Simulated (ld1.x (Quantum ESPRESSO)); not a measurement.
scandium (Sc): excitation energies, all-electron against ultrasoft

- Element: Sc
- Generator: ld1.x (Quantum ESPRESSO) 7.5
- Type: ultrasoft
- Functional: PBEsol
- Relativity: scalar-relativistic
- Frozen core: [Ar]
- Valence charge: 3
- Reference configuration: 3d1 4s2 4p0
- Partial waves: 4s (bound): rcut 2.70, rcutus 3.10 bohr; 4s channel at 2.2 Ry: rcut 2.70, rcutus 3.10 bohr; 4p (bound, empty): rcut 2.55, rcutus 3.45 bohr; 4p channel at 1.3 Ry: rcut 2.55, rcutus 3.45 bohr; 3d (bound): rcut 1.40, rcutus 1.80 bohr; 3d channel at 1.1 Ry: rcut 1.40, rcutus 1.80 bohr
- Local potential: all-electron potential smoothed inside 2.40 bohr (lloc = -2)
- Core correction: Bessel-smoothed model core, default radius (core density twice the valence density)
- Augmentation charge: PSQ, inside the norm-conserving radii

Energies are relative to the spin-unpolarised reference configuration 3d1 4s2 4p0; without spin polarisation the order of configurations can differ from experiment. Not all tests gave a result: test run stopped at test 4 of 7 (negative rho).

```
valence configuration  charge  ΔE all-electron (eV)  error AE − PS (meV)
          3d1 4s1 4p0      +1                 6.903                 -3.7
          3d1 4s0 4p0      +2                19.554                  -36
        3d1 4s1.5 4p0    +0.5                 2.758                 -0.7
```

Levels in the configuration 3d1 4s1.5 4p0:

```tsv
level	all-electron (eV)	pseudo (eV)
3d	-6.451	-6.452
4s	-6.878	-6.880
```

Time and hardware: the run behind this took 1.2 s of wall time on one thread (processor not recorded).
